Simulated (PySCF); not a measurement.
Computed shifts of a molecule C3H5GeNO, PBE0/pcSseg-1 in PySCF, GIAO, gas phase, equivalent atoms averaged, in ppm (number of nuclei): ¹³C: 184.8 (1), 151.7 (1), 141.3 (1). ¹⁵N: 305.0 (1). ¹H: 7.94 (1), 7.13 (2), 6.89 (1), 6.83 (1). References: ¹³C against TMS (σ = 186.3 ppm); ⁷³Ge against GeH4 (σ = 1658.3 ppm); ¹⁵N against NH3 (σ = 267.4 ppm); ¹⁷O against H2O (σ = 334.2 ppm); ¹H against TMS (σ = 31.56 ppm), references at their B3LYP-D3(BJ)/def2-TZVP geometries, non-relativistic. Geometry optimised at PBE0-D3(BJ)/def2-SVP. Other conformers were not sampled.

Task: Identify the compound among the candidates.
(A) [GeH3][c]1cocn1
(B) C=[CH][Ge@@H]1[N]=C[O]1
(C) [OH][Ge@@H]1[CH]=CC=[N]1
(D) [GeH3][c]1ncco1

Result: B, C=[CH][Ge@@H]1[N]=C[O]1
